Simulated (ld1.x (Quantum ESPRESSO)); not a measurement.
**Configuration tests for plutonium (Pu) (PAW)**

ld1.x (Quantum ESPRESSO) 7.5 input, shortened:

```
&input
   title='Pu', zed=94., rel=1, dft='PZ', iswitch=3,
   config='[Rn] 5f6 6d0 7s1.5 7p0.5'
 /
 &inputp
   pseudotype=3, lpaw=.true., tm=.true., lloc=-2, rcloc=3.20,
   nlcc=.true., new_core_ps=.true., rcore=1.25,
   which_augfun='PSQ', rmatch_augfun_nc=.true.
 /
8
6S  1  0   2.00   0.00  1.95  2.15  0.0
7S  2  0   1.50   0.00  1.95  2.15  0.0
6P  2  1   6.00   0.00  2.30  2.45  0.0
7P  3  1   0.50   0.00  2.30  2.45  0.0
6D  3  2   0.00   0.00  3.40  4.05  0.0
6D  3  2   0.00   0.35  3.40  4.05  0.0
5F  4  3   6.00   0.00  1.15  1.25  0.0
5F  4  3   0.00   0.10  1.15  1.25  0.0
 &test
   configts(1)='5f6 6s2 6p6 6d0 7s1.5 7p0.5'
 /
```

Energies are relative to the spin-unpolarised reference configuration 5f6 6s2 6p6 6d0 7s1.5 7p0.5; without spin polarisation the order of configurations can differ from experiment. Not all tests gave a result: test run stopped at test 8 of 9 (negative rho).

| valence configuration | charge | ΔE all-electron (eV) | error AE − PS (meV) |
| --- | --- | --- | --- |
| 5f6 6s2 6p6 6d0 7s2 7p0 | 0 | -1.530 | +1.6 |
| 5f6 6s2 6p6 6d0 7s1 7p0 | +1 | 5.046 | -4.6 |
| 5f6 6s2 6p6 6d0 7s1.5 7p0 | +0.5 | 1.109 | -1.0 |
| 5f6 6s2 6p6 6d1 7s1 7p0 | 0 | 1.059 | +0.2 |
| 5f7 6s2 6p6 6d0 7s0 7p0 | +1 | 7.171 | -56 |

**Question.** What are ΔE and the potential's error for 5f6 6s2 6p6 6d0 7s0 7p0?

**Answer.** ΔE = 17.029 eV all-electron; the error (AE − PS) is -14 meV.

**Question.** What are ΔE and the potential's error for 5f6 6s2 6p6 6d0.5 7s1.5 7p0?

**Answer.** ΔE = -0.244 eV all-electron; the error (AE − PS) is +0.8 meV.

Time and hardware: the run behind this took 3.9 s of wall time on one thread (processor not recorded).
